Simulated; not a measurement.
The cluster B₂C₃, relaxed as a singlet with RKS r2SCAN-D4/def2-SVP, starting from the GFN1-xTB geometry. Force threshold 0.02 eV/Å.

The structure comes from a short search, and lower isomers may exist.

Start:

| atom | x (Å) | y (Å) | z (Å) |
| --- | --- | --- | --- |
| B1 | 0.847 | -0.794 | 0.356 |
| B2 | 0.032 | -0.442 | -1.130 |
| C3 | -0.868 | 0.632 | -0.923 |
| C4 | 0.366 | 0.075 | 1.366 |
| C5 | -0.376 | 0.530 | 0.332 |

| step | energy (eV) | largest force component (eV/Å) | SCF passes |
| --- | --- | --- | --- |
| 1 | -4447.8968 | 2.668 | 29 |
| 2 | -4448.0717 | 2.050 | 33 |
| 3 | -4448.1981 | 1.110 | 38 |
| 4 | -4448.2263 | 0.223 | 32 |
| 5 | -4448.2278 | 0.008 | 34 |

Force components are those of the run's own axes.

End:

```xyz
5

B     0.814   -0.763    0.364
B     0.021   -0.411   -1.099
C    -0.897    0.651   -0.946
C     0.376    0.083    1.406
C    -0.313    0.441    0.276
```

By distances, no bond broke or formed. The bond that changes most is B1–C5, from 1.80 to 1.65 Å (atoms count from 1).

No frequencies were taken in this run, so the end may be a saddle point.

Hardware: 2 threads of Arm Neoverse V1 on a shared host. Wall time 8.5 s.
